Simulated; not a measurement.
`[InH2][BH]C1=CC1`. Charge 0, multiplicity 1. In: def2 effective core potential.

```xyz
11

In   -1.2593   -1.4475    1.1652
B    -0.8595    0.4931    0.0866
C    -0.1522    0.3977   -1.1978
C     1.0556    0.4983   -1.6335
C     1.0539    0.7875   -0.1666
H    -2.8509   -2.0888    1.4134
H     0.0448   -2.4272    1.7752
H    -1.3972    1.5190    0.3839
H     1.7276    0.4156   -2.4653
H     1.4747    0.0298    0.4907
H     1.1624    1.8225    0.1484
```

Task: List the harmonic frequencies (cm⁻¹, unscaled) at PBE0-D4/def2-TZVP. (An estimate is asked.)

Result: Computed: 69, 109, 164, 260, 335, 353, 462, 553, 618, 626, 780, 789, 893, 940, 960, 986, 1088, 1098, 1136, 1488, 1754, 1780, 1813, 2618, 3093, 3191, 3346.

Task: Is this a minimum?

Result: Yes, all 27 modes are real.

Task: Give the ideal-gas thermochemistry at 298.15 K and 1 bar (rigid rotor, harmonic oscillator; point group C1, symmetry number 1).

Result: Zero-point energy 187.2 kJ/mol; H(298) − E = 209.0 kJ/mol; entropy 359.7 J/(mol·K), of which translation 172.7, rotation 114.8, vibration 72.2; G(298) − E = 101.7 kJ/mol. Modes under 100 cm⁻¹ are hindered rotations or soft bends, so the harmonic entropy is rough.

Wall-clock times of runs on this molecule (11 atoms): PBE0-D4/def2-TZVP relaxation, 2.3 min; PBE0-D4/def2-TZVP vibrational analysis, 3 min. They ran on 4 threads of Arm Neoverse V2. The hosts were shared with other jobs. The program was a development build.
